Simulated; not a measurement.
Species: the radon ion Rn2+. Configuration: [Hg] 6p4.

Method: scalar-relativistic Kohn-Sham, PBE, spin-polarised, spherical densities, finite nucleus; open shells are filled with parallel spins first (spin-orbit coupling, left out, can overturn this in heavy ions); Fermi nuclear charge, rms radius 5.6915 fm; computed with a radial shooting solver on a logarithmic mesh with Libxc functionals.

Energy parts (eV):
total: -640725.58
kinetic: 734180.21
electron-nucleus: -1605407.90
Hartree: 241899.00
exchange-correlation: -11396.89

Orbitals (lengths in bohr, moments of r in powers of bohr; r(max) is where P^2 peaks):
orbital  occ.  eigenvalue (eV)       <r^4>   <1/r>    r(max)
1s up       1        -98572.02   2.784e-07   109.2  0.009128
1s down     1        -98571.97   2.784e-07   109.2  0.009128
2s up       1        -17968.00  0.00003936   25.70   0.05343
2s down     1        -17967.98  0.00003936   25.70   0.05343
2p up       3        -15245.97  0.00003376   22.18   0.04490
2p down     3        -15245.93  0.00003376   22.18   0.04490
3s up       1        -4421.965    0.001400   9.515    0.1508
3s down     1        -4421.935    0.001400   9.515    0.1508
3p up       3        -3651.831    0.001599   8.506    0.1519
3p down     3        -3651.797    0.001599   8.506    0.1519
3d up       5        -2912.160    0.001228   7.949    0.1239
3d down     5        -2912.128    0.001228   7.949    0.1239
4s up       1        -1069.365     0.02956   4.123    0.3375
4s down     1        -1069.315     0.02956   4.123    0.3375
4p up       3        -817.0841     0.04010   3.680    0.3577
4p down     3        -817.0309     0.04010   3.680    0.3577
4d up       5        -539.3697     0.05225   3.318    0.3622
4d down     5        -539.3100     0.05224   3.318    0.3622
4f up       7        -236.6962     0.07188   2.951    0.3207
4f down     7        -236.6301     0.07184   2.951    0.3207
5s up       1        -221.3770      0.6203   1.791    0.7198
5s down     1        -221.2345      0.6198   1.790    0.7199
5p up       3        -147.7188       1.056   1.544    0.8006
5p down     3        -147.5797       1.051   1.544    0.8007
5d up       5         -66.1607       2.768   1.222    0.9346
5d down     5         -65.8755       2.697   1.227    0.9341
6s up       1         -41.0800       19.46  0.7137     1.635
6s down     1         -39.7406       19.23  0.7202     1.622
6p up       3         -25.6185       46.94  0.5669     1.985
6p down     1         -24.0976       49.07  0.5657     1.976

The highest occupied level is 6p down at -24.098 eV. The density falls to 0.001 e/bohr^3 at r = 4.01 bohr. For comparison, the ionisation energy in NIST's Atomic Spectra Database is 29 eV (semi-empirical). In exact Kohn-Sham theory the highest level is minus the ionisation energy, but local and semilocal functionals leave it too shallow, through self-interaction and a potential that decays too fast; potentials with the right tail come closer.

The run behind this took 0.29 s (wall time) on one thread (processor not recorded).
